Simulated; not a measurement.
Removal energies from the rutherfordium ion Rf16+, [Hg] 5f(5/2: 6, 7/2: 0) 6p(1/2: 2, 3/2: 0), by Delta-SCF beside the eigenvalue of the level emptied. All-electron calculation, Dirac Kohn-Sham, BLYP, spin-unpolarised, spherical densities, finite nucleus; Fermi nuclear charge, rms radius of each element as measured or else 0.836 A^(1/3) + 0.57 fm. Program: a radial shooting solver on a logarithmic mesh with Libxc functionals. Sub-shells are occupied by j as written (lower j first in brackets).

| removed from | final configuration | Delta-SCF (eV) | -eigenvalue (eV) |
|---|---|---|---|
| 6p1/2 | [Hg] 5f(5/2: 6, 7/2: 0) 6p(1/2: 1, 3/2: 0) | 334.73 | 323.98 |
| 5f5/2 | [Hg] 5f(5/2: 5, 7/2: 0) 6p(1/2: 2, 3/2: 0) | 336.13 | 322.09 |
| 6s1/2 | [Xe] 4f14 5d10 5f(5/2: 6, 7/2: 0) 6s1 6p(1/2: 2, 3/2: 0) | 369.27 | 358.06 |
| 5d5/2 | [Xe] 4f14 5d(3/2: 4, 5/2: 5) 5f(5/2: 6, 7/2: 0) 6s2 6p(1/2: 2, 3/2: 0) | 491.32 | 475.87 |

Cost: 5 timed runs behind this took 0.24 to 0.25 s of wall time each (median 0.25 s), on one thread (processor not recorded).
